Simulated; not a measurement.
Geometry optimisation, RKS PBE/6-31G*.

input.yaml

```yaml
crystal:
  periodic: [false, false, false]
  atoms:
    - { symbol: Si, position_ang: [0.4126, 2.19588, -1.92608] }
    - { symbol: C, position_ang: [0.24702, 0.9465, -0.7815] }
    - { symbol: B, position_ang: [0.62936, 0.18273, 0.41077] }
    - { symbol: Si, position_ang: [-0.4933, -1.34308, 0.93711] }
    - { symbol: H, position_ang: [0.11668, 3.0429, -3.06513] }
    - { symbol: H, position_ang: [1.57971, 0.45182, 1.05797] }
    - { symbol: H, position_ang: [-1.64816, -1.65114, 0.07288] }
    - { symbol: H, position_ang: [0.2451, -2.62258, 1.01006] }
    - { symbol: H, position_ang: [-1.08901, -1.20303, 2.28392] }
basis:
  gaussian: { orbitals: "6-31G*" }
hamiltonian:
  xc: pbe
relax:
  f_tol: 0.015
  max_steps: 40
output:
  orbitals: {}
```

Run as:

```bash
$ dft run input.yaml --threads 1 --pin off --max-ram 2048MiB --backend cpu --events-out ev --progress --plain --runs-dir out
```

Question: Where does it end, and by what steps?

Answer: The run ended unconverged. After 39 steps the energy has fallen by 1.787 eV; H5 moved furthest, 1.85 Å. Parted: B3–Si4 (1.97 → 3.12 Å). Joined: Si1–B3 (3.09 → 2.02 Å), C2–Si4 (2.96 → 1.85 Å).

```json
{"step": "0", "energy less start (eV)": "0.0000", "largest force component (eV/Å)": "2.054", "accepted": "yes"}
{"step": "2", "energy less start (eV)": "-0.5461", "largest force component (eV/Å)": "1.283", "accepted": "yes"}
{"step": "4", "energy less start (eV)": "-0.7675", "largest force component (eV/Å)": "0.209", "accepted": "yes"}
{"step": "6", "energy less start (eV)": "-0.8215", "largest force component (eV/Å)": "0.351", "accepted": "yes"}
{"step": "8", "energy less start (eV)": "-0.8533", "largest force component (eV/Å)": "0.298", "accepted": "yes"}
{"step": "10", "energy less start (eV)": "-0.8748", "largest force component (eV/Å)": "0.298", "accepted": "yes"}
{"step": "12", "energy less start (eV)": "-0.8961", "largest force component (eV/Å)": "0.309", "accepted": "yes"}
{"step": "14", "energy less start (eV)": "-0.9069", "largest force component (eV/Å)": "0.143", "accepted": "yes"}
{"step": "16", "energy less start (eV)": "-0.9112", "largest force component (eV/Å)": "0.048", "accepted": "yes"}
{"step": "18", "energy less start (eV)": "-0.9128", "largest force component (eV/Å)": "0.046", "accepted": "yes"}
{"step": "20", "energy less start (eV)": "-0.9142", "largest force component (eV/Å)": "0.033", "accepted": "yes"}
{"step": "22", "energy less start (eV)": "-0.9371", "largest force component (eV/Å)": "0.277", "accepted": "yes"}
{"step": "24", "energy less start (eV)": "-1.0142", "largest force component (eV/Å)": "1.303", "accepted": "yes"}
{"step": "26", "energy less start (eV)": "-1.1602", "largest force component (eV/Å)": "0.215", "accepted": "yes"}
{"step": "28", "energy less start (eV)": "-1.2164", "largest force component (eV/Å)": "0.121", "accepted": "yes"}
{"step": "30", "energy less start (eV)": "-1.2556", "largest force component (eV/Å)": "0.426", "accepted": "yes"}
{"step": "32", "energy less start (eV)": "-1.3624", "largest force component (eV/Å)": "0.637", "accepted": "yes"}
{"step": "34", "energy less start (eV)": "-1.6831", "largest force component (eV/Å)": "0.739", "accepted": "yes"}
{"step": "36", "energy less start (eV)": "-1.7266", "largest force component (eV/Å)": "1.046", "accepted": "yes"}
{"step": "38", "energy less start (eV)": "-1.7842", "largest force component (eV/Å)": "0.176", "accepted": "yes"}
{"step": "39", "energy less start (eV)": "-1.7871", "largest force component (eV/Å)": "0.153", "accepted": "yes"}
```

```xyz
9
Properties=species:S:1:pos:R:3
Si 0.689 1.705 -1.050
C 0.351 0.257 0.044
B 1.543 0.834 0.565
Si -0.890 -1.102 0.274
H -0.470 1.625 -2.026
H 2.516 1.118 1.188
H -1.837 -1.125 -0.888
H -0.219 -2.441 0.369
H -1.684 -0.871 1.526
```

Run time: 3.4 min on 1 thread of Intel(R) Xeon(R) Processor @ 2.50GHz (Skylake/Cascade Lake), with other jobs on the host, peak memory 0.13 GiB.
